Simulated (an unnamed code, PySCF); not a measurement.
Gas-phase reaction 3 R1 → 3 P1 + P2, each structure at its B3LYP-D3(BJ)/def2-TZVP stationary point, reached from a drawn start (curvature not checked).
R1: C2H6 (SMILES CC), charge 0, multiplicity 1.
P1, CH4 (SMILES C) (charge 0, multiplicity 1):
```xyz
5

C      0.0000     0.0000     0.0000
H      0.6289     0.6289     0.6289
H     -0.6289    -0.6289     0.6289
H      0.6289    -0.6289    -0.6289
H     -0.6289     0.6289    -0.6289
```
P2: C3H6 (SMILES C1CC1), charge 0, multiplicity 1.

P less R. No zero-point or thermal terms.

Correlated levels freeze the cores.

The values were computed with the unnamed code (Gaussian basis) for Hartree–Fock, density functionals and correlated methods; PySCF for M06-2X and the D3/D4 terms. All values are computed, each at the level named.

```tsv
level	reaction energy (eV)
r2SCAN/def2-TZVPP	0.980
B3LYP/def2-TZVPP	0.968
M06-2X/def2-TZVPP	0.935
CAM-B3LYP-D4/def2-TZVPP	1.054
wB97M-V/def2-TZVPP	1.008
B2PLYP-D4/def2-TZVPP	1.024
MP2/cc-pVTZ	1.003
CCSD(T)/cc-pVDZ	[?]
CCSD(T)/cc-pVQZ	[?]
```

Question: What belongs in the gaps?

Answer: 
- CCSD(T)/cc-pVDZ, reaction energy (eV): 1.157
- CCSD(T)/cc-pVQZ, reaction energy (eV): 1.050

The unnamed code is a quantum-chemistry and plane-wave program.
